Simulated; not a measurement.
Reactions of C₅H₈O (`C=C=C(C)OC`).

Program: an electronic-structure code. Geometries: PBE0-D4/def2-TZVP. ΔE: electronic, gas phase. CBS: MP2 limit from def2 TZ/QZ plus the TZ coupled-cluster correction, frozen cores. This one scheme is used for every species, atoms too. DFT in def2-TZVPP. B3LYP here is the variant with VWN-RPA as its local correlation; programs differ in this. Open shells (•) are unrestricted, without spin–orbit coupling. Spin–orbit coupling would lower the free atoms: a little for C, O. Elements past krypton have def2 core potentials. Bonds to I are less sure, by a few kJ/mol each and by 10 to 20 or more in all where they break to atoms, as the def2 sets lack core-valence functions. One conformer a species, not always the lowest.

```json
{"reaction": "`C=C=C(C)OC` + `NB(Cl)Cl` → `CNB(Cl)Cl` + `C=C=COC`", "MP2/CBS(def2) (kcal/mol)": "7.1", "r2SCAN-D4 (kcal/mol)": "6.8", "PBE-D4 (kcal/mol)": "6.0", "B3LYP-D4 (kcal/mol)": "6.2"}
{"reaction": "`C=C=C(C)OC` + HI → `C=C=C(C)I` + CH₃OH", "MP2/CBS(def2) (kcal/mol)": "-12.2", "r2SCAN-D4 (kcal/mol)": "-6.5", "PBE-D4 (kcal/mol)": "-7.3", "B3LYP-D4 (kcal/mol)": "-6.9"}
{"reaction": "`C=C=C(C)OC` → `C=C(C)C(C)=O`", "MP2/CBS(def2) (kcal/mol)": "-45.3", "r2SCAN-D4 (kcal/mol)": "-42.7", "PBE-D4 (kcal/mol)": "-41.2", "B3LYP-D4 (kcal/mol)": "-41.4"}
{"reaction": "`C=C=C(C)OC` → 5 C• + 8 H• + O•", "MP2/CBS(def2) (kcal/mol)": "1403.7", "r2SCAN-D4 (kcal/mol)": "1388.8", "PBE-D4 (kcal/mol)": "1424.8", "B3LYP-D4 (kcal/mol)": "1385.9"}
{"reaction": "`C=C=C(C)OC` → `C=C(C=O)CC`", "MP2/CBS(def2) (kcal/mol)": "-40.1", "r2SCAN-D4 (kcal/mol)": "-36.6", "PBE-D4 (kcal/mol)": "-35.7", "B3LYP-D4 (kcal/mol)": "-36.0"}
{"reaction": "`C=C=C(C)OC` + `N=C(O)O` → `COC(=N)O` + `C=C=COC`", "MP2/CBS(def2) (kcal/mol)": "10.2", "r2SCAN-D4 (kcal/mol)": "8.7", "PBE-D4 (kcal/mol)": "8.7", "B3LYP-D4 (kcal/mol)": "8.2"}
{"reaction": "`C=C=C(C)OC` + H₂ → `C=C=COC` + CH₄", "MP2/CBS(def2) (kcal/mol)": "-15.8", "r2SCAN-D4 (kcal/mol)": "-17.0", "PBE-D4 (kcal/mol)": "-16.5", "B3LYP-D4 (kcal/mol)": "-17.2"}
{"reaction": "`C=C=C(C)OC` → `C=C1OC1(C)C`", "MP2/CBS(def2) (kcal/mol)": "-16.9", "r2SCAN-D4 (kcal/mol)": "-15.6", "PBE-D4 (kcal/mol)": "-15.5", "B3LYP-D4 (kcal/mol)": "-11.1"}
{"reaction": "`C=C=C(C)OC` → `CC1C=COC1`", "MP2/CBS(def2) (kcal/mol)": "-37.5", "r2SCAN-D4 (kcal/mol)": "-32.9", "PBE-D4 (kcal/mol)": "-32.2", "B3LYP-D4 (kcal/mol)": "-29.6"}
{"reaction": "`C=C=C(C)OC` → `C=CCC1CO1`", "MP2/CBS(def2) (kcal/mol)": "-12.4", "r2SCAN-D4 (kcal/mol)": "-8.6", "PBE-D4 (kcal/mol)": "-8.3", "B3LYP-D4 (kcal/mol)": "-5.5"}
```

**Question.** Give the CCSD(T)/CBS values in the same order. (Estimate.)

**Answer.** The program gave: 6.8, -8.8, -43.5, 1379.6, -38.2, 9.3, -16.5, -13.7, -34.8, -10.2 kcal/mol.

Largest T1 diagnostic: 0.013, for `N=C(O)O`.

Wall-clock times of runs on species here (2 to 14 atoms): PBE-D4/def2-TZVPP single point (16 runs), 0.1 to 3.6 s each on 2 to 4 threads; PBE0-D4/def2-TZVPP single point (16 runs), 0.05 to 4.1 s each on 2 to 4 threads; B3LYP-D4/def2-TZVPP single point (16 runs), 0.1 to 7 s each on 2 to 4 threads; PBE0-D4/def2-TZVP relaxation (16 runs), 0.15 to 57 s each on 2 to 4 threads; PBE0-D4/def2-TZVP vibrational analysis (9 runs), 0.15 s to 3.5 min each on 2 to 4 threads; CCSD(T)/def2-TZVPP single point (16 runs), 0.1 s to 21 min each on 2 to 4 threads, plus one NVIDIA H100 GPU for one of the runs. They ran on various AMD EPYC, Arm Neoverse and Intel Xeon processors (where recorded). Some hosts and some GPUs were shared, so the times are rough. The program was a development build.
